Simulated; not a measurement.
`C[SiH](C)[SiH2]F` + `[SH][GeH3]` → `F[SiH2][S][GeH3]` + `C[SiH2]C` at 700 K and 1 bar (cleavage of the Si–Si bond).

Computed with an electronic-structure code on PBE0-D4/def2-TZVP structures; ΔE is electronic, products minus reactants. CCSD(T)/CBS adds triple-zeta CCSD(T) − MP2 to the extrapolated MP2 energy (def2 sets, frozen cores). For Ge outer-core shells are correlated without core-valence functions, which leaves a few kJ/mol of doubt a bond. Scalar relativity is left out up to krypton. Each species was taken in one conformer, which may not be the lowest.

| species | CCSD(T)/CBS energy (Eh) | H − E (kJ/mol) | S (J/(mol·K)) |
| --- | --- | --- | --- |
| `C[SiH](C)[SiH2]F` | -759.55313 | 369.7 | 542.0 |
| `[SH][GeH3]` | -2476.30083 | 133.1 | 357.0 |
| `F[SiH2][S][GeH3]` | -2865.87038 | 197.1 | 481.7 |
| `C[SiH2]C` | -370.01595 | 305.7 | 403.3 |

H − E and S are ideal-gas, rigid-rotor, harmonic terms from PBE0-D4/def2-TZVP, for one conformer and one mirror image of each species. 1 Eh = 2625.50 kJ/mol, R = 8.31446 J/(mol·K).

**Question.** By hand: ΔE, ΔH, ΔS and ΔG.

**Answer.** ΔE = (-2865.87038) + (-370.01595) − (-759.55313) − (-2476.30083) = -0.03237 Eh = -85.0 kJ/mol. Δ(H − E) = 197.1 + 305.7 − 369.7 − 133.1 = 0.0, so ΔH = -85.0 kJ/mol. ΔS = 481.7 + 403.3 − 542.0 − 357.0 = -14.0 J/(mol·K). ΔG = -85.0 − 700 × (-14.0)/1000 = -75.2 kJ/mol.

**Question.** By hand: the equilibrium constant, and the temperature at which ΔG would vanish if ΔH and ΔS stayed fixed.

**Answer.** log₁₀ K = −ΔG/(RT ln 10) = 5.6. ΔG = 0 at ΔH/ΔS = 6071 K, far beyond where these terms or the molecules hold.

The number of gas molecules stays the same, so ΔS is small and ΔH decides. A doubt of 5 kJ/mol in ΔE shifts log₁₀ K by 0.4 here. Other conformers and mirror images would add mixing entropy, several J/(mol·K) or more a flexible species. Modes under 60 cm⁻¹, often nearly free rotors, make the harmonic entropy too high. These are equilibria of isolated gas molecules and say nothing of rates. Largest T1 diagnostic: 0.012 (customary marks: 0.02 for closed shells, 0.045 for open ones).

Wall-clock times of runs on species here (6 to 14 atoms): PBE0-D4/def2-TZVP relaxation (4 runs), 8.5 s to 2.4 min each; PBE0-D4/def2-TZVP vibrational analysis (4 runs), 33 s to 6.3 min each. They ran on 2 to 4 threads of Arm Neoverse N1 or Arm Neoverse V1 (where recorded). Some hosts were shared with other jobs. The program was a development build.
